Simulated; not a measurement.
The structure below was handed to an optimiser as a first guess. TiCl2(OH), ligands placed rigidly round Ti1: T-shaped.

```xyz
5

Ti    -0.8606     0.0004     0.0014
Cl    -0.8606     0.0004     2.1169
Cl    -0.8606     0.0004    -2.1120
O      0.8127     0.0004     0.0014
H      1.7691    -0.0017    -0.0077
```
Charge 0, spin multiplicity 2.

Describe the outcome of relaxing it with B3LYP (VWN5)/def2-TZVP, unrestricted.

After 8 energy evaluations the energy has fallen by 171.8 kJ/mol and the intended bonds are there, in a shape that is trigonal planar. The end point (C2v): minimum.

Final geometry:
```xyz
5

Ti    -0.4575     0.0006     0.0020
Cl    -1.5630     0.0005     1.9356
Cl    -1.5650     0.0005    -1.9304
O      1.3140     0.0000     0.0015
H      2.2714    -0.0017    -0.0087
```

At the end point <S²> = 0.75. The multiplicity was held at 2; other spin states were not compared, and one may lie lower. Bonds are judged by distance (1.2 times the sum of covalent radii, 1.32 for bridging hydrogen, 1.5 where pieces are held stiffly; atoms across a flat four-ring of two O, N, S or halogen bridges, and doubly bridged s-block atoms, are not joined).
